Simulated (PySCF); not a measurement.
## Ionisation energy of Ds¹⁰²⁺ by level of theory

Ds¹⁰²⁺ [He] 2s2 2p4 (3P) → Ds¹⁰³⁺ [He] 2s2 2p3 (4S), as a difference of total energies. All numbers are calculated (PySCF 2.14, the non-relativistic Hamiltonian (point nucleus), in an even-tempered Gaussian basis (17 s from 100 bohr⁻², ratio 2.2; 10 p from 130 bohr⁻², ratio 2.2; 5 d from 500 bohr⁻², ratio 2.4; 5 f from 760 bohr⁻², ratio 2.4; 4 g from 1100 bohr⁻², ratio 2.4)). Correlated levels: nothing frozen; virtual orbitals above 40 to 60 times the deepest correlated orbital energy dropped. The calculations carry no spin-orbit coupling.

```csv
method,ionisation energy (eV)
UHF,37315.2
LDA,37300.8
PBE,37318.2
PBE0,37317.9
r2SCAN,37321.8
PBEsol,37309.0
r2SCANh,37321.3
MP2 (all electrons),37316.8
SCS-MP2 (all electrons),37316.9
```

Spin-orbit coupling is strong in these open shells (close to jj coupling). The scalar numbers leave it out and a first-order estimate fails, so it can dominate the gap to the real levels.

All relativistic terms are absent from these numbers, so their closeness to the reference says little about the methods.

For comparison: 38500 ± 500 eV (theoretical estimate listed by NIST; NIST Atomic Spectra Database, ionization energies).
